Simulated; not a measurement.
Input file for the program: U-wB97X-V/cc-pVTZ on CH7BO (SMILES BC.O), a point of a bond scan (R = 2.224 Å).

Input:
```yaml
crystal:
  periodic: [false, false, false]
  atoms:
    - {symbol: B, position_ang: [0.67230456, -0.24457985, -0.23167680]}
    - {symbol: H, position_ang: [1.31794256, -0.97935270, 0.46836764]}
    - {symbol: H, position_ang: [1.32603407, 0.52453290, -0.89494853]}
    - {symbol: C, position_ang: [-0.64248602, -0.83071409, -0.90081973]}
    - {symbol: H, position_ang: [-1.27088099, -0.07313833, -1.38419895]}
    - {symbol: H, position_ang: [-1.26912320, -1.39563636, -0.20494978]}
    - {symbol: H, position_ang: [-0.34904936, -1.52575781, -1.69518252]}
    - {symbol: O, position_ang: [0.04800893, 0.85380800, 1.02715023]}
    - {symbol: H, position_ang: [-1.10395168, 2.47836086, 0.03789406]}
    - {symbol: H, position_ang: [0.80724234, 1.26593675, 1.45997373]}
basis:
  gaussian:
    orbitals: cc-pVTZ
hamiltonian:
  xc: {name: wB97X-V}
magnetization: {spin_polarized: true, initial_magnetization: 0}
```

### Question
Give the final energy of this run.

### Answer
-142.2104 hartree. Its determinant has ⟨S²⟩ = 0.86, a mixture of spin states.

### Question
How many basis functions does it have, and what does it roughly cost on one machine?

### Answer
188 functions; roughly 60 core-seconds.
